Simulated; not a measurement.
Task: All-electron atom: Ac4+ in [Hg] 6p5. Method: Dirac Kohn-Sham, RPBE, spin-unpolarised, spherical densities, point nucleus; open shells are shared between the two j in proportion to 2j + 1; computed with a radial shooting solver on a logarithmic mesh with Libxc functionals.

Spin-orbit splittings of the eigenvalues, e(l+1/2) - e(l-1/2), with zeta = 2 splitting/(2l+1) and mean radii in bohr:

| shell | occ. | splitting (eV) | zeta (eV) | <r> j=l-1/2 | <r> j=l+1/2 |
|---|---|---|---|---|---|
| 2p | 6 | 3251 | 2167 | 0.04832 | 0.05815 |
| 3p | 6 | 742.5 | 495.0 | 0.1455 | 0.1632 |
| 3d | 10 | ? | ? | 0.1410 | 0.1463 |
| 4p | 6 | 190.2 | 126.8 | 0.3365 | 0.3723 |
| 4d | 10 | 35.24 | 14.10 | 0.3709 | 0.3819 |
| 4f | 14 | 8.877 | 2.536 | 0.3760 | 0.3816 |
| 5p | 6 | 42.66 | 28.44 | 0.7477 | 0.8273 |
| 5d | 10 | 6.204 | 2.481 | 0.9421 | 0.9710 |
| 6p | 5 | 7.536 | 5.024 | 1.738 | 1.925 |

Estimate the 3d splitting.

Result: 153.1 eV (zeta = 61.23 eV).

Run time: the calculation behind this needed 0.25 s (wall time) on one thread of Arm Neoverse N1. The host was shared with other jobs, which can slow a run.
